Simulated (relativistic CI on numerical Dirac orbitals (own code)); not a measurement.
Radial Dirac CI calculation of Es.

Command:

```sh
python run_levels.py task.json out
```

Input:

```
atom Es  Z=99  charge=0  electrons=99
nucleus A=252  rms_radius_fm=5.8505
hamiltonian dirac-coulomb  breit=on  qed=on  c_scale=1
orbitals kli  potential=per-configuration
slater_scale 1.2
correlation none
mixing on
grid step=0.0125 r_max=393.8
scf mixing=0.4 start=green max_iterations=150 tolerance=2e-08 node_fill=0.05
configurations
  [Rn] 5f11 7s2
  [Rn] 5f12 7s
  [Rn] 5f11 7s 8s
end
```

Output:

```
SCF 1: [Rn] 5f11 7s2
 iter      energy (Ha)   residual   last orbital (Ha)
    1    -33928.625261   2.19e+00     -0.30847
    2    -33949.375701   9.16e-01     -0.19614
    3    -33951.742848   5.73e-01     -0.26928
    4    -33952.564441   2.10e-01     -0.23573
    5    -33952.587608   1.86e-01     -0.24061
    6    -33952.696299   5.23e-02     -0.31517
    7    -33952.696093   5.06e-02     -0.31770
    8    -33952.696381   1.90e-02     -0.36671
    9    -33952.696356   1.65e-02     -0.37082
   10    -33952.695714   5.83e-03     -0.38816
   11    -33952.695719   2.77e-04     -0.39795
   12    -33952.695709   2.34e-04     -0.39744
   13    -33952.695729   1.68e-05     -0.39748
   14    -33952.695729   1.26e-05     -0.39748
   15    -33952.695729   6.79e-06     -0.39748
   16    -33952.695729   9.27e-07     -0.39748
   17    -33952.695729   2.17e-07     -0.39748
   18    -33952.695729   3.90e-08     -0.39748
   19    -33952.695729   4.48e-09     -0.39748
SCF 2: [Rn] 5f12 7s
 iter      energy (Ha)   residual   last orbital (Ha)
    1    -33926.003116   2.22e+00     -0.30847
    2    -33903.127138   3.38e+00     -0.18099
    3    -33949.656786   9.07e-01     -0.47225
    4    -33952.033007   5.18e-01     -0.45284
    5    -33952.373271   4.82e-01     -0.36706
    6    -33952.501021   2.27e-01     -0.33184
    7    -33952.501360   2.26e-01     -0.33164
    8    -33952.515324   1.89e-01     -0.30681
    9    -33952.515376   1.89e-01     -0.30592
   10    -33952.523651   1.18e-01     -0.19813
   11    -33898.493634   2.63e+00     -0.00948
   12    -33901.853251   3.77e+00     -0.05461
   13    -33952.420276   4.67e-01     -0.42462
   14    -33952.435573   4.43e-01     -0.39927
   15    -33952.465516   3.89e-01     -0.34970
   16    -33952.471326   3.79e-01     -0.34418
   17    -33952.477899   3.65e-01     -0.33273
   18    -33952.480237   3.60e-01     -0.32861
   19    -33952.437217   4.39e-01     -0.39192
   20    -33952.384700   5.17e-01     -0.46266
   21    -33937.895969   3.43e+00     -0.15968
   22    -33952.499737   2.12e-01     -0.28660
   23    -33952.538264   8.37e-02     -0.20794
   24    -33952.534171   1.02e-01     -0.21809
   25    -33952.539678   7.54e-02     -0.20144
   26    -33952.534500   1.03e-01     -0.22118
   27    -33952.337033   5.88e-01     -0.55092
   28    -33952.453667   4.16e-01     -0.37539
   29    -33952.511813   1.89e-01     -0.28382
      7s not found; potential halved back
   31    -33952.546941   7.56e-02     -0.18253
   32    -33952.517528   1.17e-01     -0.22525
   33    -33952.549004   5.13e-02     -0.25205
   34    -33952.542972   5.53e-03     -0.28684
   35    -33952.543215   4.76e-03     -0.28668
   36    -33952.544000   1.29e-03     -0.28923
   37    -33952.544000   1.29e-03     -0.28923
   38    -33952.543728   1.10e-04     -0.28921
   39    -33952.543745   1.54e-05     -0.28922
      ... 5 steps not shown
SCF 3: [Rn] 5f11 7s 8s
 iter      energy (Ha)   residual   last orbital (Ha)
    1    -33928.755740   2.18e+00     -0.08427
    2    -33949.604375   9.25e-01     -0.07203
    3    -33951.801167   5.26e-01     -0.07324
    4    -33952.523615   1.02e-01     -0.07214
    5    -33952.576945   3.12e-02     -0.07220
    6    -33952.570549   2.35e-02     -0.07201
    7    -33952.574466   6.60e-03     -0.07209
    8    -33952.576092   1.86e-03     -0.07214
    9    -33952.575838   1.08e-04     -0.07213
   10    -33952.575812   4.50e-05     -0.07213
   11    -33952.575817   2.12e-06     -0.07213
   12    -33952.575817   3.39e-07     -0.07213
   13    -33952.575817   2.32e-08     -0.07213
   14    -33952.575817   1.35e-09     -0.07213
orbital energies (Ha): 5d3/2 -5.3356  5d5/2 -4.8526  6s -2.3722  6p1/2 -1.5470  6p3/2 -1.0400  5f5/2 -0.4548  5f7/2 -0.3907  7s -0.3975
configuration averages (Ha): Dirac-Coulomb, Breit, QED
  5f11 7s2                    -33952.695729   49.321146   35.248457
  5f12 7s                     -33952.543747   49.318118   35.247160
  5f11 7s 8s                  -33952.575817   49.320851   35.248145
levels: no., configuration, term, J, E (cm-1), weight
   1 5f11 7s2               4I*  15/2             0.0  0.93
   2 5f11 7s2               4I*  13/2         10733.5  0.98
   3 5f11 7s2               2G*  9/2          12425.5  0.36
   4 5f11 7s2               4I*  11/2         12976.6  0.45
   5 5f11 7s2               4S*  3/2          19007.1  0.38
   6 5f11 7s2               4I*  9/2          19963.7  0.46
   7 5f11 7s2               4I*  11/2         23101.8  0.45
   8 5f11 7s 8s             6I*  17/2         24489.5  0.94
   9 5f11 7s2               4F*  7/2          25063.7  0.85
  10 5f11 7s 8s             4I*  15/2         25318.3  0.61
  11 5f11 7s2               4F*  5/2          25893.1  0.63
  12 5f11 7s 8s             2I*  13/2         26533.0  0.47
  13 5f11 7s2               4S*  3/2          26911.7  0.39
  14 5f11 7s 8s             4I*  15/2         28297.7  0.88
lowest total energy -33868.313140 Ha
end: converged
```

Against the reference input this run has: Slater scale 1.2. The reference run ends at -33868.292517 Ha with Breit and QED terms.

With so few configurations and no correlation, terms lie too far apart (by 10 to 50 % or more near neutrality), their order can be wrong, and levels of other configurations are missing. Terms and fine structure of an open d or f shell near neutrality can be off by tens of per cent either way.
